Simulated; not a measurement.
Cost and result for the atomization energy of `[CH2]1[AlH][CH2]S1` (9 atoms, 9 bonds).

```
atom   x (Å)   y (Å)   z (Å)
  C1   0.084  -1.033   0.942
 Al2   0.780  -0.266  -0.714
  C3  -0.520   1.181  -0.544
  S4  -1.087   0.373   0.998
  H5   0.736  -1.045   1.818
  H6  -0.442  -1.989   0.887
  H7   1.919  -0.654  -1.754
  H8  -0.146   2.190  -0.353
  H9  -1.323   1.242  -1.281
```

Total charge 0; spin multiplicity 1. The geometry is a stationary point of PBE0-D4/def2-TZVP. Program: an electronic-structure code. All runs use 2 threads of an Arm Neoverse V1 on a shared host. Times are those of one run each, without the atoms' runs, and a repeat can differ threefold. Electronic energies, without spin–orbit coupling; frozen cores. CCSD(T)/CBS adds CCSD(T) − MP2 in def2-TZVPP to the MP2 limit, and its time is that of the two runs behind it. T1 = 0.011. HSE06 is the plane-wave form, built on full-range PBE exchange.

CCSD(T)/CBS is a level of theory with its own doubt, some kJ/mol a heavy atom from the limit and from the frozen cores, so smaller differences don't rank the functionals.

| level | functions | wall time |
| --- | --- | --- |
| LDA (SPW92)/def2-TZVPP | 216 | 1.8 s |
| CCSD(T)/def2-SVP | 89 | 3 s |
| PBE0-D4/def2-TZVPP | 216 | 4.3 s |
| HSE06-D4/def2-TZVPP | 216 | 4.5 s |
| r2SCAN-D4/def2-TZVPP (with forces) | 216 | 7.5 s |
| B2PLYP/def2-TZVPP | 216 | 7.5 s |
| PBE-QIDH/def2-TZVPP | 216 | 7.5 s |
| ωB97X-V/def2-TZVPP | 216 | 12 s |
| B97M-V/def2-TZVPP | 216 | 14 s |
| ωB97M-V/def2-TZVPP (with forces) | 216 | 17 s |
| MP2/def2-QZVPP | 404 | 26 s |
| CCSD(T)/def2-TZVPP | 216 | 80 s |
| CCSD(T)/CBS(def2) | – | 110 s |

(1) What atomization energy does each give, and how far from CCSD(T)/CBS? (Estimate.)

## Answers

(1) The calculation gave: 
```tsv
level	atomization (kcal/mol)	difference from CCSD(T)/CBS	per bond
LDA (SPW92)/def2-TZVPP	845.8	105.4	11.7
CCSD(T)/def2-SVP	694.2	-46.2	-5.1
PBE0-D4/def2-TZVPP	745.0	4.6	0.5
HSE06-D4/def2-TZVPP	745.5	5.1	0.6
r2SCAN-D4/def2-TZVPP (with forces)	745.1	4.7	0.5
B2PLYP/def2-TZVPP	729.7	-10.7	-1.2
PBE-QIDH/def2-TZVPP	739.7	-0.7	-0.1
ωB97X-V/def2-TZVPP	744.5	4.1	0.5
B97M-V/def2-TZVPP	749.1	8.7	1.0
ωB97M-V/def2-TZVPP (with forces)	745.0	4.6	0.5
MP2/def2-QZVPP	743.4	3.0	0.3
CCSD(T)/def2-TZVPP	719.9	-20.5	-2.3
CCSD(T)/CBS(def2)	740.4	0.0	0.0
```

From PBE to PBE0 (25 % exact exchange), in def2-TZVPP and without D4, the atomization energy moves by −8.9 kcal/mol: exact exchange takes away binding that semilocal exchange gives to molecules. The D4 term adds +7.7 kcal/mol with B3LYP and +3.9 kcal/mol with PBE0; it sums over pairs of atoms, weighted by their polarisabilities, and B3LYP, whose exchange is more repulsive, gets the larger term. At CCSD(T), def2-SVP lies −46.1 kcal/mol from the extrapolated value and def2-TZVPP −20.4 kcal/mol: correlation converges slowly with the basis, and small sets miss more of it in the bonded molecule than in its fragments.

B3LYP here is the variant with VWN-RPA as its local correlation; programs differ in this.
